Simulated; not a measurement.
Species: TlCl (charge 0, triplet). 
Coordinates optimised at B3LYP-D3(BJ)/def2-TZVP:
```xyz
2

Tl     0.0000     0.0000    -0.4504
Cl     0.0000     0.0000     2.1458
```
Charge 0, spin multiplicity 3.

Basis-set convergence of Hartree-Fock and MP2 correlation energies (hartree) with the program. Conventions: valence correlation only, UHF/UKS for unpaired electrons, spin-orbit terms neglected. Frozen are the shells of the preceding noble gas and the d and f shells that filled before the atom's block. Elements after Kr use the def2 effective core potentials (scalar-relativistic).

```tsv
basis	functions	E(HF)	E(corr, MP2)
def2-SVPD	59	-630.82917	-0.16056
def2-TZVPPD	107	-630.98237	-0.20797
def2-QZVPPD	167	-630.99557	-0.22780
```

**Question.** Extrapolate the correlation energy of the two largest sets (X = 3 and 4) as X^-3.

**Answer.** E(corr) = (64·(-0.22780) - 27·(-0.20797))/37 = -0.2423 Eh, an estimate of the basis-set limit. The largest set recovers 94.0 % of it.
